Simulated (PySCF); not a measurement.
A series of related compounds: SMILES P#Cc1ccc(Cl)cc1, C7H4ClP; SMILES P#CC(=C)C, C4H5P; SMILES C(C(F)F)#P, C2HF2P; `[SiH3]N([SiH3])C#P`, CH6NPSi2; `CC(C)(C)C#P`, C5H9P; SMILES C(CCOC)#P, C4H7OP; `InChI=1S/C3H6NP/c1-4(2)3-5/h1-2H3`; `InChI=1S/C7H4FP/c8-7-3-1-6(5-9)2-4-7/h1-4H`; `FC(F)=C(F)C#P`, C3F3P.

Calculated, not measured (PySCF): σ from GIAO-PBE0/pcSseg-1, geometry: GFN2-xTB. In vacuum, non-relativistic Hamiltonian, equivalent nuclei averaged, one computed conformer.

δ = σ(ref) − σ, references computed at the same level: 31P against H3PO4.

How does the 31P shift change along the series?

Answers


```tsv
compound	change	δ (ppm)	HOMO–LUMO gap (eV)
P#Cc1ccc(Cl)cc1	isopropenyl replaced by 4-ClC6H4	36.7	4.64
C=C(C)C#P	base	31.5	5.01
FC(F)C#P	isopropenyl replaced by CHF2	23.9	6.39
[SiH3]N([SiH3])C#P	isopropenyl replaced by N(SiH3)2	-169.4	5.50
CC(C)(C)C#P	isopropenyl replaced by tBu	-26.6	6.55
COCCC#P	isopropenyl replaced by C2H4OCH3	-15.3	6.44
CN(C)C#P	isopropenyl replaced by NMe2	-94.9	4.96
Fc1ccc(C#P)cc1	isopropenyl replaced by 4-FC6H4	29.6	4.78
FC(F)=C(F)C#P	isopropenyl replaced by CF=CF2	125.5	4.89
```

Run times: 9 timed runs behind this (PBE0/pcSseg-1 NMR shielding; inputs of 6 to 15 atoms) needed 4.3 to 48 s of wall time each (median 27 s), on one thread of various Arm Neoverse processors (where recorded). Some hosts were shared, so the times are rough.
